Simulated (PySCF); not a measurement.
**[Gd(ox)]+ at several levels of theory**

Computed with PySCF 2.14.0 (density fitting, no spin-orbit coupling) at the geometry relaxed with PBE0:

```xyz
7
[Gd(ox)]+ (singlet in the valence; each metal's 4f electrons, 7 of them, lie in its core potential, out of spins and levels)
Gd    0.0000    0.0000   -0.7610
O     1.2517    0.0000    0.8173
O    -1.2517    0.0000    0.8173
C     0.7850    0.0000    2.1087
C    -0.7850    0.0000    2.1087
O     1.4487    0.0000    3.0801
O    -1.4487    0.0000    3.0801
```

```
    level                                                 basis    state  HOMO (eV)  gap (eV)  charge on Gd1 (e)  population of f-type functions on Gd1 (polarisation alone where 4f lies in the core)  dipole about the centre of mass (D)  largest force component (eV/Å)
     PBE0     Gd lcecp-1-SVP with ECP53, O def2-SVP, C def2-SVP  singlet     -12.07      4.09               1.54                                                                                  0.07                                11.44                            0.00
CAM-B3LYP                                              the same  singlet     -13.38      6.10               1.53                                                                                  0.07                                11.78                            0.21
     PBE0  Gd lcecp-1-TZVP with ECP53, O def2-TZVP, C def2-TZVP  singlet     -12.04      4.10               1.72                                                                                  0.07                                11.81                            0.43
```

In the lcecp rows the 4f levels are missing from HOMO and gap, and the state counts the valence alone.

Charges are Mulliken's, which hang on the basis. The relaxation used the grid (50, 194), these runs (75, 302) or, all-electron (x2c bases, spin-free X2C Hamiltonian), (99, 590).

What does HF with Gd lcecp-1-SVP with ECP53, O def2-SVP, C def2-SVP give here?

state singlet, HOMO (eV) -15.81, gap (eV) 9.97, charge on Gd1 (e) 1.89, population of f-type functions on Gd1 (polarisation alone where 4f lies in the core) 0.08, dipole about the centre of mass (D) 14.05, largest force component (eV/Å) 1.84. Time: 4.4 s on 2 threads of Arm Neoverse V1, with other jobs on the host, from an already converged density.

In the first row's basis the gap widens with exact exchange: 4.1 eV for PBE0 (a fixed share); 6.1 to 10.0 eV for CAM-B3LYP, Hartree–Fock (rising or full at long range).

An lcecp potential fixes the number of 4f electrons, so in runs with it no electron can move into or out of that shell.
